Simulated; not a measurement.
Here is a job for the program.
Input:
```yaml
crystal:
  periodic: [false, false, false]
  atoms:
    - {symbol: C, position_ang: [0.00128034, -0.21316871, -1.07804677]}
    - {symbol: Cl, position_ang: [-0.00067229, 0.11193254, 0.56607046]}
    - {symbol: H, position_ang: [0.94272613, -0.30818573, -1.57707968]}
    - {symbol: H, position_ang: [-0.93897920, -0.31565514, -1.57783752]}
basis:
  gaussian:
    orbitals: aug-cc-pVDZ
magnetization: {spin_polarized: true, initial_magnetization: 1}
correlation: {method: mp2}
```

**Question.** What does this run give for the SCF-reference <S^2>, number of basis functions, total energy, MP2 correlation energy?

**Answer.** 
```yaml
SCF-reference <S^2>: 0.766
number_of_basis_functions: 68
total_energy: -498.7599 Eh
MP2 correlation energy: -0.2705 Eh
```
